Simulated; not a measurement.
Cost and result up the ladder for AlCl2(CCH) (C₂HAlCl₂) (6 atoms). Charge 0, multiplicity 1. Geometry: PBE0-D4/def2-SVP.

```xyz
6

Al    0.5282    0.6510   -0.8209
Cl    1.5924   -0.2467   -2.3729
Cl    0.4232    2.7325   -0.7626
C    -0.3198   -0.3952    0.4989
C    -0.8693   -1.0720    1.3523
H    -1.3547   -1.6696    2.1051
```

The program on 4 threads of Arm Neoverse V2 on a shared host. Times are rough, and most runs start from the orbitals of an earlier one. CAM-B3LYP-D4/def2-TZVP serves as the yardstick here, not as an exact answer. Differences are given only for rows in sets of like size (and for xTB, whose basis is part of the method), since another set adds its own error. Binding counts from free atoms at the same level (Al doublet, Cl doublet, C triplet, H doublet; other spins of the atoms weren't run), without zero-point energy or a counterpoise term.

LC-ωPBE has ω = 0.4 bohr⁻¹. HSE06 is defined as in plane-wave codes, on full-range PBE exchange. Correlated methods freeze 17 core orbitals.

Correlated methods converge slowly with the basis.

```csv
level,functions,wall time,binding energy per atom (eV),difference from CAM-B3LYP-D4/def2-TZVP (eV)
PBE-D4/def2-SVP,87,0.6 s,4.35,–
PBE0-D4/def2-SVP,87,0.85 s,4.25,–
HF/def2-TZVP,179,1.1 s,3.15,-1.03
PBE-D4/def2-TZVP,179,1.2 s,4.32,0.14
revPBE-D4/def2-TZVP,179,1.2 s,4.20,0.02
BLYP-D4/def2-TZVP (with forces),179,1.6 s,4.17,0.00
HSE06-D4/def2-TZVP,179,2 s,4.24,0.06
LC-ωPBE/def2-TZVP,179,2.1 s,4.18,0.01
CAM-B3LYP-D4/def2-TZVP,179,2.1 s,4.18,0.00
PBE-D4/def2-TZVPD,218,2.2 s,4.32,0.14
PBE0-D4/def2-TZVP,179,2.4 s,4.23,0.05
r2SCAN-D4/def2-TZVP,179,3.2 s,4.26,0.08
r2SCAN-D4/def2-TZVPD,218,4.4 s,4.26,0.08
CCSD(T)/def2-TZVPP,202,36 s,4.10,-0.08
```
